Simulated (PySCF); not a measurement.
Isomers of C7H5F3O2, one GFN2-xTB conformer each. Single-point energies are computed at PBE0/pcSseg-1 (PySCF, gas phase, no added dispersion term), electronic only.

**Question.** Rank them by PBE0/pcSseg-1 energy, lowest first (kJ/mol).
A. `Cc1cc(=O)c(C(F)(F)F)co1`
B. `[CH2:1]=[CH:2][C:3]#[C:4][C:5](=[O:6])[O:7][CH2:8][C:9]([F:10])([F:11])[F:12]` with C4–C5–O7–C8 -178°, C5–O7–C8–C9 105°

**Answer.** A (0.0), B (184.7).

GFN2-xTB itself gives, in the same order: 0.0, 197.4. Both levels put the same isomer lowest.

**Question.** Which frontier levels, dipoles and rotational constants go with these structures?

**Answer.** 
| SMILES | HOMO (eV, PBE0/pcSseg-1) | LUMO (eV) | dipole (D) | A, B, C (MHz) |
| --- | --- | --- | --- | --- |
| Cc1cc(=O)c(C(F)(F)F)co1 | -7.56 | -1.53 | 6.30 | 1928, 632.8, 521.3 |
| C=CC#CC(=O)OCC(F)(F)F | -7.88 | -2.29 | 3.64 | 2116, 368.9, 341.0 |

Run times: of two timed runs behind this (PBE0/pcSseg-1 NMR shielding; inputs of 17 atoms), the shorter needed 59 s of wall time and the longer 74 s, on one thread (processor not recorded).
